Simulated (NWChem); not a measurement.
|  | SMILES | formula | geometry optimised at |
|---|---|---|---|
| A | C#CC=C | C4H4 | PBE0/def2-SVP |
| B | O=[Si]=O | SiO2 | PBE0/def2-SVP |
| C | CCCC#N | C4H7N | PBE0/def2-SVP |
| D | FC(Br)Br | CHBr2F | PBE0/def2-SVP |

Question: Rank by dipole moment, lowest first, as NWChem gives it at B3LYP/STO-3G. Flexible species stand in one conformer each, which need not be the lowest.

Answer: B (0.00 D), A (0.26 D), D (1.23 D), C (3.21 D)
